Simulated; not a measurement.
Species: Np LXXXVIII. Configuration: [He] 2s2 2p2 (the NIST ground configuration). Method: Dirac Kohn-Sham, OLYP, spin-unpolarised, spherical densities, point nucleus; open shells are shared between the two j in proportion to 2j + 1; computed with a radial shooting solver on a logarithmic mesh with Libxc functionals.

Unscreened Slater integrals over Kohn-Sham orbitals (hartree). Large and small components are both included. Empty in this configuration: 3s1/2.

integral,value
"F0(2p3/2,2p3/2)",17.144
"F2(2p3/2,2p3/2)",8.1703
"F0(2p3/2,2p1/2)",18.765
"G2(2p3/2,2p1/2)",7.6864
"F0(2p3/2,2s1/2)",16.850
"G1(2p3/2,2s1/2)",9.5080
"F0(2p3/2,1s1/2)",23.339
"G1(2p3/2,1s1/2)",3.8076
"F0(2p3/2,3s1/2)",8.9214
"G1(2p3/2,3s1/2)",0.93854
"F0(2p1/2,2p1/2)",21.168
"F0(2p1/2,2s1/2)",18.462
"G1(2p1/2,2s1/2)",8.9811
"F0(2p1/2,1s1/2)",29.776
"G1(2p1/2,1s1/2)",4.7254
"F0(2p1/2,3s1/2)",9.2889
"G1(2p1/2,3s1/2)",0.96502
"F0(2s1/2,2s1/2)",16.882
"F0(2s1/2,1s1/2)",24.890
"G0(2s1/2,1s1/2)",3.3969
"F0(2s1/2,3s1/2)",8.9399
"G0(2s1/2,3s1/2)",0.92365
"F0(1s1/2,1s1/2)",71.879
"F0(1s1/2,3s1/2)",10.932
"G0(1s1/2,3s1/2)",0.82680
"F0(3s1/2,3s1/2)",6.8711

The run behind this took 0.06 s of wall time on one thread of Arm Neoverse N1. The host was shared with other jobs.
